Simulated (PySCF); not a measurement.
Si2Ge2H10

The system: Si2Ge2H10, a small molecule; neutral, singlet. The structure, one conformer, was relaxed in the gas phase by PBE0-D3(BJ)/def2-SVP. No frequency run checks that it is a minimum.

SMILES: [SiH3][SiH]([GeH3])[GeH3]

```tsv
atom	x (Å)	y (Å)	z (Å)
Si1	-0.069	-0.036	0.601
Si2	-0.590	2.132	-0.117
Ge3	2.109	-0.633	-0.168
Ge4	-1.678	-1.575	-0.253
H5	-0.089	-0.086	2.099
H6	0.389	3.122	0.429
H7	-0.534	2.176	-1.612
H8	-1.966	2.519	0.323
H9	2.380	-2.132	0.063
H10	2.221	-0.343	-1.678
H11	3.186	0.186	0.570
H12	-1.588	-1.618	-1.790
H13	-1.419	-2.992	0.294
H14	-3.105	-1.144	0.140
```

Shieldings: GIAO PBE0/pcSseg-1. Shifts are against computed references at the same level: H TMS (σ 31.27 ppm), Si TMS (σ 352.0 ppm). Core levels by delta-SCF with SCAN, pcX-2 on the ionised atom and pcseg-1 elsewhere, spin-free X2C (2p3/2 is the spin-free 2p value less a third of a first-order spin-orbit splitting); from the vacuum level, for chosen atoms.

(1) Give the shieldings and core levels atom by atom.

(2) Which of Si1, Si2 holds its core electrons tightest, and by how much against the loosest?

(3) By CAM-B3LYP/def2-SVPD (TDDFT singlets, Tamm-Dancoff triplets, ionisation by delta-SCF), where does absorption start, and what does vertical ionisation take?

Answers

(1) 
```json
{"atoms": "Si1", "bonded to": "2 Ge + 1 Si + 1 H", "σ (ppm)": "468.4", "δ (ppm)": "-116.4", "core level (eV)": "2p3/2 106.05"}
{"atoms": "Si2", "bonded to": "1 Si + 3 H", "σ (ppm)": "452.0", "δ (ppm)": "-100.0", "core level (eV)": "2p3/2 106.43"}
{"atoms": "Ge3", "bonded to": "1 Si + 3 H", "σ (ppm)": "1655.4", "δ (ppm)": "-", "core level (eV)": "-"}
{"atoms": "Ge4", "bonded to": "1 Si + 3 H", "σ (ppm)": "1654.6", "δ (ppm)": "-", "core level (eV)": "-"}
{"atoms": "H5", "bonded to": "1 Si", "σ (ppm)": "27.89", "δ (ppm)": "3.38", "core level (eV)": "-"}
{"atoms": "H6 H7 H8", "bonded to": "1 Si", "σ (ppm)": "27.56", "δ (ppm)": "3.70", "core level (eV)": "-"}
{"atoms": "H9 H10 H11", "bonded to": "1 Ge", "σ (ppm)": "27.57", "δ (ppm)": "3.69", "core level (eV)": "-"}
{"atoms": "H12 H13 H14", "bonded to": "1 Ge", "σ (ppm)": "27.57", "δ (ppm)": "3.69", "core level (eV)": "-"}
```

Values are those of this one static structure, with the three H of a rotating XH3 group averaged; atoms that internal rotation interchanges would show their mean in an NMR spectrum.

(2) Si2 (bonded to 1 Si + 3 H), by 0.38 eV over Si1 (bonded to 2 Ge + 1 Si + 1 H).

(3) The lowest singlet lies at 6.64 eV (f 0.003), the strongest of the first 6 at 7.07 eV (f 0.149), the lowest triplet at 5.97 eV; vertical ionisation takes 9.69 eV.

Shieldings and excitations lack spin-orbit coupling, which matters at and next to atoms heavier than Zn.

The 3 runs behind this took 2.2 min in all, one thread each of Intel Xeon 6975P-C on a shared host, launched as `OMP_NUM_THREADS=1 python cluster_run.py task.json out`.
